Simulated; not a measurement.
trans-[Cr(NH3)2(CN)4]- (C4H6CrN6⁻). Total charge -1; quartet. Geometry PBE-D4/def2-SVP; atoms count from 1.

Cartesian coordinates in Å:
```
Cr 0.0003 -0.0001 -0.0001
N -1.1834 -0.4209 -1.6679
H -2.1453 -0.1060 -1.4934
H -1.1788 -1.4351 -1.8320
H -0.8041 0.0623 -2.4908
N 1.1830 0.4210 1.6683
H 0.8178 -0.0812 2.4862
H 1.1588 1.4326 1.8467
H 2.1502 0.1285 1.4846
C 0.3435 -2.0099 0.2769
N 0.5260 -3.1693 0.4158
C -0.3445 2.0092 -0.2793
N -0.5305 3.1676 -0.4217
C -1.6592 -0.1160 1.2107
N -2.6138 -0.1831 1.9042
C 1.6615 0.1163 -1.2091
N 2.6186 0.1840 -1.8991
```

Estimate the Mulliken populations from the PBE0/def2-TZVPD orbitals of the program.


```json
{"atom": "Cr1", "charge (e)": "-0.24", "spin (α − β)": "3.69", "d electrons": "4.43"}
{"atom": "N2", "charge (e)": "-0.45", "spin (α − β)": "-0.11", "d electrons": "–"}
{"atom": "H3", "charge (e)": "0.29", "spin (α − β)": "0.01", "d electrons": "–"}
{"atom": "H4", "charge (e)": "0.23", "spin (α − β)": "0.01", "d electrons": "–"}
{"atom": "H5", "charge (e)": "0.30", "spin (α − β)": "0.01", "d electrons": "–"}
{"atom": "N6", "charge (e)": "-0.45", "spin (α − β)": "-0.11", "d electrons": "–"}
{"atom": "H7", "charge (e)": "0.30", "spin (α − β)": "0.01", "d electrons": "–"}
{"atom": "H8", "charge (e)": "0.23", "spin (α − β)": "0.01", "d electrons": "–"}
{"atom": "H9", "charge (e)": "0.28", "spin (α − β)": "0.01", "d electrons": "–"}
{"atom": "C10", "charge (e)": "0.13", "spin (α − β)": "-0.23", "d electrons": "–"}
{"atom": "N11", "charge (e)": "-0.51", "spin (α − β)": "0.10", "d electrons": "–"}
{"atom": "C12", "charge (e)": "0.13", "spin (α − β)": "-0.23", "d electrons": "–"}
{"atom": "N13", "charge (e)": "-0.51", "spin (α − β)": "0.10", "d electrons": "–"}
{"atom": "C14", "charge (e)": "0.14", "spin (α − β)": "-0.23", "d electrons": "–"}
{"atom": "N15", "charge (e)": "-0.51", "spin (α − β)": "0.10", "d electrons": "–"}
{"atom": "C16", "charge (e)": "0.14", "spin (α − β)": "-0.23", "d electrons": "–"}
{"atom": "N17", "charge (e)": "-0.51", "spin (α − β)": "0.10", "d electrons": "–"}
```
Mulliken values depend strongly on the basis. With diffuse functions, as here, like atoms can get unlike values, and bond orders can come out too low or too high.

Where does the spin sit?

Summed by element: Cr 3.69, N 0.16, H 0.06, C -0.91, of 3 unpaired in all. Largest on single atoms: Cr1 3.69, C14 -0.23, C16 -0.23.

And the Mayer bond orders between heavy atoms (over 0.3)?

Cr1–N2 0.45 (2.09 Å); Cr1–N6 0.45 (2.09 Å); Cr1–C10 0.72 (2.06 Å); Cr1–C12 0.72 (2.06 Å); Cr1–C14 0.70 (2.06 Å); Cr1–C16 0.70 (2.06 Å); C10–N11 2.18 (1.18 Å); C12–N13 2.18 (1.18 Å); C14–N15 2.17 (1.18 Å); C16–N17 2.18 (1.18 Å).
